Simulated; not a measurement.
The same path of BF2H3Si + H2S (10 atoms, charge 0, multiplicity 1) was run twice with different band settings. Lost on the way: B1–Si2, H5–S6. Made: B1–S6, Si2–H5.

These are results of RKS PBE0-D4/6-31G* in the program, not measurements.

Relaxed end points:

```xyz
10
Properties=species:S:1:pos:R:3
B -0.661 -0.630 -1.039
Si 1.234 -0.661 -0.318
F -1.484 -1.650 -0.861
F -1.105 0.364 -1.797
H -0.291 1.367 2.128
S -1.446 1.052 1.514
H 1.778 0.722 -0.190
H 2.136 -1.424 -1.231
H 1.278 -1.315 1.021
H -1.438 2.175 0.774
```

```xyz
10
Properties=species:S:1:pos:R:3
B -1.787 0.083 -0.577
Si 1.868 -0.562 0.325
F -2.131 -1.183 -0.697
F -0.820 0.555 -1.348
H 0.633 -0.409 1.142
S -2.650 1.121 0.622
H 2.279 0.765 -0.206
H 1.606 -1.494 -0.802
H 2.952 -1.111 1.185
H -1.949 2.235 0.354
```

Common settings: movable images 9; climbing image yes; spring 5.0 eV/Å²; optimiser quadratic models (default); force threshold 0.05 eV/Å; iteration limit 60; end points relaxed.

| run | start path |
| --- | --- |
| 1 | through a guess of the saddle point |
| 2 | straight line |

**Question.** What does each run give, and how far can it be trusted?

**Answer.** Run 1: converged after 14 iterations, highest image 1.232 eV above the first end. A vibrational analysis at the climbing image gives one clearly imaginary mode, 958i cm⁻¹: a first-order saddle point.
Run 2: converged after 16 iterations, highest image 1.232 eV above the first end. Neighbouring images differ by up to 1.2 eV, so the band resolves the path poorly. Another band between the same ends (9 images) ends at a top of the same energy, where a vibrational analysis finds 1 clearly imaginary mode.
The orbitals stay closed-shell, which can raise the energy where a bond breaks towards radicals; this wasn't checked here.

Wall time of the runs: PBE0-D4/6-31G* relaxation (2 runs, 10 atoms), 19 to 22 s each; PBE0-D4/6-31G* vibrational analysis, 78 s; PBE0-D4/6-31G* path search (2 runs, 10 atoms), 4 to 4.6 min each. They ran on 2 threads of Intel Xeon Platinum 8488C (Sapphire Rapids). Launch command: `dft run input.yaml --threads 2 --pin off --max-ram 3072MiB --backend cpu --events-out ev --progress --plain --runs-dir out`. Each time covers all that its run computed. The hosts were shared, and the program was a development build.
